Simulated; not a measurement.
A geometry optimisation was started from the structure below. [TiOCl]+, start shape: bent 90.

```xyz
3

Ti     0.1388     0.0000    -1.1023
O      1.5841     0.0000     0.3430
Cl    -1.7228     0.0000     0.7593
```
Charge +1, spin multiplicity 1.

Task: What does the optimisation end at, by PBE/def2-TZVP, restricted?

Result: After 7 energy evaluations the energy has fallen by 96.7 kcal/mol and the intended bonds are there, in a shape that is bent, 108°. The end point (Cs): minimum.

Final geometry:
```xyz
3

Ti     0.1296     0.0000    -0.7358
O      1.4319     0.0000     0.1532
Cl    -1.5614     0.0000     0.5826
```

Bonds are judged by distance (1.2 times the sum of covalent radii, 1.32 for bridging hydrogen, 1.5 where pieces are held stiffly; atoms across a flat four-ring of two O, N, S or halogen bridges, and doubly bridged s-block atoms, are not joined).
